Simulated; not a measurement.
Sr, 38 electrons, occupied as [Kr] 5s1 6s1 (not the ground configuration).

Method: Dirac Kohn-Sham, PBE, spin-unpolarised, spherical densities, point nucleus; computed with a radial shooting solver on a logarithmic mesh with Libxc functionals.

Energy parts (hartree):
part                       energy
total                 -3179.65932
kinetic                3275.37141
electron-nucleus      -7668.55431
Hartree                1318.50953
exchange-correlation   -104.98596

Orbitals (lengths in bohr, moments of r in powers of bohr; <r^-3> diverges for s and p1/2; r(90%) holds 90 % of the orbital's charge):
orbital  occ.  eigenvalue (hartree)  <r^-3>       <r^4>  r(90%)  small-component weight
1s1/2       2             -585.5770       -  0.00001103  0.0701                1.91e-02
2s1/2       2             -79.38512       -    0.002120   0.267                3.84e-03
2p1/2       2             -72.25409       -    0.001435   0.241                3.83e-03
2p3/2       4             -69.74013    1712    0.001574   0.247                3.73e-03
3s1/2       2             -12.38375       -      0.1212   0.730                9.68e-04
3p1/2       2              -9.79438       -      0.1325   0.747                9.15e-04
3p3/2       4              -9.40897   265.4      0.1438   0.762                8.87e-04
3d3/2       4              -4.86571   36.24      0.1843   0.804                7.71e-04
3d5/2       6              -4.79845   34.85      0.1895   0.810                7.63e-04
4s1/2       2              -1.62399       -       6.754    1.99                1.82e-04
4p1/2       2              -0.98794       -       12.23    2.31                1.43e-04
4p3/2       4              -0.94510   29.57       13.33    2.36                1.38e-04
5s1/2       1              -0.20222       -       513.0    5.86                2.47e-05
5p1/2       0              -0.10391       -        1793    8.10                1.44e-05
5p3/2       0              -0.10064   2.256        1955    8.28                1.38e-05
6s1/2       1              -0.04638       -       18620    14.3                4.44e-06

The highest occupied level is 6s1/2 at -1.262 eV. The configuration is held as typed, so some empty levels lie below it. The density falls to 0.001 e/bohr^3 at r = 4.47 bohr. Summed over all electrons, <r^2> = 160.6 bohr^2, which gives a Langevin (diamagnetic) susceptibility term of -127 x 10^-6 cm^3/mol.

Timing: the run behind this needed 0.18 s of wall time on one thread (processor not recorded).
